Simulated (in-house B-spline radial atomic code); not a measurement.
At²⁺. Computed with a B-spline radial atomic code. Model: non-relativistic spherical atom: semilocal Troullier-Martins pseudo-atom, one channel per l, against all electrons, high spin, G0W0 and RPA with empty states to l = 8, local potential for every l without a channel, a model core (radius 0 = none) keeps its share of the functional.

The core holds an angular momentum without a channel of its own, so the local potential lets valence electrons into it.

Without relativity these are model numbers for so heavy an element.

What the tables leave out is listed at the end.

The pseudopotential gives back the lowest level of each angular momentum of its own functional in the configuration it was made in; a second state of the same l is only approximately right. Exact exchange, RPA and GW see the smooth pseudo-orbitals and miss the exchange with the core, for which the functional's share stands in. The column with an uncorrelated core keeps all orbitals and exact exchange, and so separates missing core correlation from pseudisation. Only the three outermost levels and the lowest empty one were computed. RPA here is direct RPA, with no exchange kernel, and its energies carry an (l + 1/2)⁻⁴ tail. A hybrid on a potential with a model core restores only its own semilocal share of the core's exchange.

Command:
```bash
python run_psgw.py task.json out
```
Settings (lengths in bohr, energies in hartree):
```
Z                      85
electrons              83
configuration          [Xe] 4f14 5d10 6s2 6p3
generated_in           [Xe] 4f14 5d10 6s2 6p5
functional             lda,vwn
core_shells            12
radius_factor          1.3
core_correction        True
```

Cost of the run: 21 s on 1 thread of Intel(R) Xeon(R) 6975P-C (Granite Rapids), on a shared host.

Given: made with LDA VWN5; model core radius 0.819 bohr; local radius 1.497 bohr; mean-field start LDA VWN5.

Valence shells of the generating configuration: 5d, 6s, 6p.

Channel: s 2.516, p 2.895, d 1.25 (radii in bohr).

Computed: largest level miss in the spin-unpolarised generating configuration 0 eV; valence RPA correlation energy all-electron orbitals -0.8173 hartree; valence RPA correlation energy pseudo -1.1546 hartree; pseudo-atom RPA polarisability 15.718 bohr³.

```json
{"level": "6p up", "occupied": "1", "mean-field all-electron (eV)": "-23.835", "mean-field pseudo minus all (eV)": "0.022", "G0W0 all-electron (eV)": "-28.4", "G0W0 uncorrelated core minus all (eV)": "0.064", "G0W0 pseudo minus all (eV)": "-0.724", "exchange self-energy all-electron (eV)": "-18.971", "exchange self-energy pseudo (eV)": "-17.985"}
{"level": "6s down", "occupied": "1", "mean-field all-electron (eV)": "-31.204", "mean-field pseudo minus all (eV)": "0.022", "G0W0 all-electron (eV)": "-35.331", "G0W0 uncorrelated core minus all (eV)": "0.139", "G0W0 pseudo minus all (eV)": "-0.893", "exchange self-energy all-electron (eV)": "-17.531", "exchange self-energy pseudo (eV)": "-15.341"}
{"level": "6p down (empty)", "occupied": "0", "mean-field all-electron (eV)": "-21.928", "mean-field pseudo minus all (eV)": "0.002", "G0W0 all-electron (eV)": "-18.146", "G0W0 uncorrelated core minus all (eV)": "0.088", "G0W0 pseudo minus all (eV)": "-0.72", "exchange self-energy all-electron (eV)": "-6.4323", "exchange self-energy pseudo (eV)": "-5.4258"}
```

(1) What is the all-electron RPA polarisability, core included?

Given: mean-field start PBE0.

Computed: valence RPA correlation energy all-electron orbitals -0.77357 hartree; valence RPA correlation energy pseudo -1.1071 hartree; all-electron RPA polarisability, core included 14.396 bohr³.

| level | occupied | mean-field all-electron (eV) | mean-field pseudo minus all (eV) | G0W0 all-electron (eV) | G0W0 uncorrelated core minus all (eV) | G0W0 pseudo minus all (eV) | exchange self-energy all-electron (eV) | exchange self-energy pseudo (eV) |
| --- | --- | --- | --- | --- | --- | --- | --- | --- |
| 6p up | 1 | -25.059 | -0.241 | -28.532 | 0.064 | -0.625 | -18.846 | -18.289 |
| 6s down | 1 | -31.614 | -0.069 | -35.268 | 0.142 | -0.65 | -17.277 | -15.328 |
| 6p down (empty) | 0 | -20.328 | -0.227 | -17.987 | 0.087 | -0.498 | -6.1141 | -5.4121 |

(2) What is the pseudo-atom RPA polarisability?

## Answers

(1) 15.723 bohr³.

(2) 13.932 bohr³.

Among the listed levels the largest G0W0 shift of the pseudo-atom is -0.89 eV, for 6s down on the LDA VWN5 start, while leaving the core uncorrelated moves that level by +0.14 eV. So pseudisation and the lost core exchange, not the missing core correlation, make the error. Not in the tables (levels of low weight, unsolved or above zero; the highest and the empty levels are kept at any weight): on LDA the G0W0 levels 6s up (pseudo minus all -0.27 eV, weights 0.25 and 0.32); on PBE0 the G0W0 levels 6s up (pseudo minus all -0.24 eV, weights 0.28 and 0.34); no Hartree-Fock pseudo-atom is run with a model core.
